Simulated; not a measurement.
Program: an electronic-structure code. Geometries: PBE0-D4/def2-TZVP. ΔE: electronic, gas phase. CCSD(T)/CBS adds triple-zeta CCSD(T) − MP2 to the extrapolated MP2 energy (def2 sets, frozen cores). This one scheme is used for every species. Elements past krypton have def2 core potentials. For In outer-core shells are correlated without core-valence functions, which leaves a few kJ/mol of doubt a bond. One conformer a species, not always the lowest.

`C#[C][In]([F])[F]` + NH₃ → `[NH2][In]([F])[F]` + `C#C`  (ligand exchange at the In–C bond)

```
            species  CCSD(T)/CBS(def2) energy (Eh)
`C#[C][In]([F])[F]`                     -466.09678
                NH₃                      -56.50880
`[NH2][In]([F])[F]`                     -445.37255
              `C#C`                      -77.22717
```

Question: Work out ΔE.

Answer: ΔE = (-445.37255) + (-77.22717) − (-466.09678) − (-56.50880) = 0.00586 Eh = +0.16 eV.

Question: What do rigid-rotor, harmonic-oscillator terms from PBE0-D4/def2-TZVP frequencies (298.15 K, 1 bar) make of the CCSD(T)/CBS value? (Estimate.)

Answer: The calculation gave: ΔZPE = -0.02 eV, ΔH = +0.12 eV, ΔS = -5 J/(mol·K), ΔG = +0.14 eV.

Largest T1 diagnostic among the species: 0.017.

From PBE to PBE0 (25 % exact exchange), in def2-TZVPP and without D4, ΔE moves by +0.05 eV. Leaving LDA and LC-ωPBE aside and taking each functional with its dispersion term where it has one, the values, not all of them listed here, spread over 0.13 eV, from BLYP-D4 to PBE-QIDH.

Wall-clock times of runs on species here (4 to 6 atoms): BLYP-D4/def2-TZVPP single point (4 runs), 0.35 to 1.6 s each; LC-wPBE/def2-TZVPP single point (2 runs), 0.75 to 1.8 s each; PBE0-D4/def2-TZVP relaxation (4 runs), 2.4 to 20 s each; PBE0-D4/def2-TZVP vibrational analysis (4 runs), 6 to 72 s each. They ran on 2 to 4 threads of AMD EPYC 7R13 or Arm Neoverse V1 (where recorded). Some hosts were shared, so the times are rough. The program was a development build.
